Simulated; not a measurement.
Isolated molecules relaxed with PBE0-D4/def2-TZVP; ΔE leaves out vibrations. CCSD(T)/CBS adds triple-zeta CCSD(T) − MP2 to the extrapolated MP2 energy (def2 sets, frozen cores). This one scheme is used for every species. DFT in def2-TZVPP. For Ga outer-core shells are correlated without core-valence functions, which leaves a few kJ/mol of doubt a bond. Scalar relativity is left out up to krypton. Each species was taken in one conformer, which may not be the lowest.

Reaction (ligand exchange at a Ga–F bond): `CC(C)[O][GaH][F]` + HCl → `CC(C)[O][GaH][Cl]` + H–F

```tsv
level	ΔE (kJ/mol)
ωB97M-V	-27.1
MP2/def2-TZVPP	-31.5
```

(1) What does CCSD(T)/CBS give? (Estimate.)

Largest T1 diagnostic among the species: 0.014.

Results:

(1) The program gave: -33.2 kJ/mol. The listed levels differ from it by 6.1, 1.7 kJ/mol.

The D4 term adds −6.5 kJ/mol with B3LYP and −3.8 kJ/mol with PBE0; it sums over pairs of atoms, weighted by their polarisabilities, and B3LYP, whose exchange is more repulsive, gets the larger term. From PBE to PBE0 (25 % exact exchange), in def2-TZVPP and without D4, ΔE moves by −6.1 kJ/mol.

B3LYP here is the variant with VWN-RPA as its local correlation; programs differ in this.

CCSD(T)/CBS has its own doubt, a few kJ/mol and more with outer-core shells, so smaller differences from it don't rank the levels.

Wall times of runs on species here (2 to 14 atoms): B97M-V/def2-TZVPP single point (2 runs), 0.45 to 0.7 s each on 2 threads; PBE0-D4/def2-TZVP relaxation (4 runs), 0.65 to 43 s each on 2 threads, plus one NVIDIA H100 GPU for 2 of the runs. The processor was AMD EPYC 7R13 (where recorded). Some hosts and some GPUs were shared with other jobs. The program was a development build.
